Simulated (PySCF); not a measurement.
Geometries of 4 isomers of C4H8O2S, from PBE0-D3(BJ)/def2-SVP geometry optimisation, gas phase in PySCF. One conformer each, no zero-point energy, no frequencies.

Problem. Which is lowest in electronic energy at this level?
A.
```xyz
15
angstrom
C      1.996    1.099   -0.370
C      1.435   -0.112   -0.381
C      0.143   -0.427   -1.046
S     -1.109   -1.010    0.122
C     -1.439    0.398    1.165
O     -2.318   -1.290   -0.645
O     -0.487   -2.045    0.946
H      1.534    1.950   -0.882
H      2.946    1.279    0.139
H      1.912   -0.948    0.141
H      0.215   -1.290   -1.728
H     -0.295    0.419   -1.595
H     -0.513    0.719    1.657
H     -1.881    1.200    0.560
H     -2.166    0.034    1.903
```
B.
```xyz
15
angstrom
O     -1.909    0.755    0.574
C     -1.695    0.106   -0.418
O     -2.569    0.036   -1.430
C     -0.459   -0.706   -0.690
C      0.546   -0.682    0.448
C      1.229    0.664    0.654
S      2.146    1.291   -0.788
H     -3.325    0.588   -1.178
H     -0.783   -1.733   -0.925
H     -0.002   -0.316   -1.616
H      1.309   -1.456    0.264
H      0.041   -0.952    1.390
H      0.476    1.438    0.865
H      1.903    0.627    1.522
H      3.071    0.306   -0.829
```
C.
```xyz
15
angstrom
C      2.493    0.175    0.648
C      1.332   -0.458    0.513
S      0.384   -0.222   -0.973
O      1.127    0.691   -1.840
O     -0.019   -1.549   -1.435
C     -1.101    0.641   -0.444
C     -2.019   -0.204    0.410
H      3.136    0.004    1.516
H      2.824    0.873   -0.128
H      0.929   -1.193    1.215
H     -1.558    0.913   -1.410
H     -0.760    1.568    0.041
H     -2.960    0.332    0.600
H     -1.569   -0.441    1.386
H     -2.251   -1.148   -0.104
```
D.
```xyz
15
angstrom
O      2.014    1.121   -0.509
S      1.017    0.653    0.449
O      1.156    0.920    1.877
C     -0.639    1.177   -0.102
C     -1.228   -0.041   -0.797
C     -0.770   -1.266    0.003
C      0.733   -1.127    0.188
H     -1.186    1.454    0.809
H     -0.496    2.058   -0.741
H     -2.324    0.023   -0.862
H     -0.841   -0.105   -1.827
H     -1.029   -2.208   -0.501
H     -1.267   -1.272    0.987
H      1.149   -1.647    1.060
H      1.300   -1.390   -0.716
```

Solution. B. That is 4-mercaptobutyric acid, `O=C(O)CCCS`, 55.0 kcal/mol below the next.

```tsv
SMILES	atoms numbered as above	E (Eh)	relative (kcal/mol)	relative (kJ/mol)	dipole (D)
O=C(O)CCCS	[O:1]=[C:2]([OH:3])[CH2:4][CH2:5][CH2:6][SH:7]	-705.08266	0.0	0.0	1.84
O=S1(=O)CCCC1	[O:1]=[S:2]1(=[O:3])[CH2:4][CH2:5][CH2:6][CH2:7]1	-704.99496	55.0	230.2	5.09
C=CCS(C)(=O)=O	[CH2:1]=[CH:2][CH2:3][S:4]([CH3:5])(=[O:6])=[O:7]	-704.96165	75.9	317.7	4.49
C=CS(=O)(=O)CC	[CH2:1]=[CH:2][S:3](=[O:4])(=[O:5])[CH2:6][CH3:7]	-704.95763	78.5	328.3	4.49
```

As drawn, the lowest has a C=O bond, an O–H bond and an S–H bond, which the highest lacks; the highest has an S=O bond and a C=C bond outside aromatic rings, which the lowest lacks.

Timing: 4 timed runs behind this (PBE0-D3(BJ)/def2-SVP geometry optimisation; inputs of 15 atoms) needed 72 s to 1.7 min of wall time each, on one thread of various Arm Neoverse and Intel Xeon processors (where recorded). Some hosts were shared, so the times are rough.
